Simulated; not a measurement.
Polarisability of the protactinium ion Pa6+, [Hg] 6p5, at imaginary frequency. All-electron calculation, scalar-relativistic Kohn-Sham, LB94 model potential, spin-polarised, spherical densities, finite nucleus; open shells are filled with parallel spins first (spin-orbit coupling, left out, can overturn this in heavy ions); Fermi nuclear charge, rms radius 5.6995 fm. Program: a radial shooting solver on a logarithmic mesh with Libxc functionals. Response by self-consistent Sternheimer equations with the Hartree and adiabatic LDA kernel, the relativistic mass of each level held fixed and spin-orbit coupling left out.

w (hartree)  alpha1(iw) (bohr^3)
0.00266                    5.091
0.0143                     5.090
0.0360                     5.087
0.0697                     5.077
0.118                      5.052
0.186                      4.996
0.280                      4.880
0.413                      4.658
0.605                      4.256
0.892                      3.606
1.35                       2.719
2.12                       1.764
3.59                      0.9571
6.94                      0.3903
17.5                     0.09506

Static values: alpha1 = 5.091 bohr^3 (0.7544 angstrom^3; uncoupled 8.490). C6 = 29.62, triple-dipole C9 = 106.9 atomic units. One-pole (London) frequency 4 C6 / (3 alpha1^2) = 1.523 hartree, against 3.330 for minus the highest occupied eigenvalue.

The run behind this took 1.7 s of wall time on one thread (processor not recorded).
